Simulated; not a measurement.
## Worked example: the barrier

An elementary step of CH8N2Si, singlet (CH₈N₂Si ([CH3][Si]([NH2])[NH3]) → SiN₂H₄ ([NH2][Si][NH2]) + CH₄; bonds formed: C2–H3; dative contacts that become bonds: Si1–N5; bonds broken: Si1–C2, H3–N5). “Start” is the structure reached by relaxing down from the saddle towards the reactants; PBE0-D4/def2-TZVP structures. The saddle:

Si1  (-0.627, -0.989, 0.250)
C2  (1.409, -0.155, 0.480)
H3  (0.611, -0.014, -0.671)
N4  (-1.553, 0.344, 0.875)
N5  (-0.393, -0.212, -1.478)
H6  (2.172, -0.899, 0.239)
H7  (1.250, -0.172, 1.562)
H8  (1.816, 0.847, 0.264)
H9  (-1.377, 1.325, 0.706)
H10  (-2.028, 0.214, 1.754)
H11  (-1.007, 0.552, -1.722)
H12  (-0.274, -0.841, -2.259)
(Å)

Basis: def2-TZVPP and def2-QZVPP; cores frozen in the correlated methods.

Energies in eV:

| quantity | saddle | start |
| --- | --- | --- |
| Hartree–Fock, triple zeta (X = 3) | -11982.81527 | -11984.91986 |
| Hartree–Fock, quadruple zeta (X = 4) | -11983.27019 | -11985.37605 |
| MP2 correlation, X = 3 | -20.80173 | -20.27710 |
| MP2 correlation, X = 4 | -22.21637 | -21.68842 |
| CCSD(T) correlation, X = 3 | -22.74282 | -22.28761 |

Problem. Work out the barrier at the basis limit: extrapolate Hartree–Fock as E(X) = E∞ + A exp(−7.88 √X) and the MP2 correlation as E(X) = E∞ + B X^−2.97 (the exponents that Neese and Valeev fitted for def2-TZVPP and QZVPP), then add CCSD(T) − MP2 in triple zeta.

Solution. Each step is linear, so take the differences first (saddle − start): Hartree–Fock 2.10459 (X = 3) and 2.10586 (X = 4); MP2 correlation -0.52463 and -0.52795; CCSD(T) correlation -0.45521.
Two points give E∞ = E(4) + w [E(4) − E(3)], with w = 1/(exp(7.88 (2 − √3)) − 1) = 0.1377 for Hartree–Fock and w = 1/((4/3)^2.97 − 1) = 0.7407 for the correlation.
Hartree–Fock: 2.10586 + 0.1377 × 0.00127 = 2.1060 eV.
MP2 correlation: -0.52795 + 0.7407 × (-0.00332) = -0.5304 eV.
CCSD(T) − MP2: -0.45521 − (-0.52463) = 0.0694 eV.
Sum: 2.1060 + (-0.5304) + 0.0694 = 1.6450 eV, or 37.93 kcal/mol. Plain CCSD(T) in triple zeta gives 1.6494 eV, so the larger basis shifts the result by -0.0044 eV.

The T1 diagnostic stays at or below 0.013.

Labels in which every atom is bracketed show which atoms are joined, not bond orders.

For scale, one of the runs: CCSD(T)/def2-TZVPP, 247 basis functions, launched by `dft run in.yaml --threads 4 --pin off --events-out ev --progress --plain --max-ram 9574MiB`. The run took 93 s on 4 CPU threads of an Arm Neoverse V2 (shared host), with 5.1 GiB of host memory at its peak.
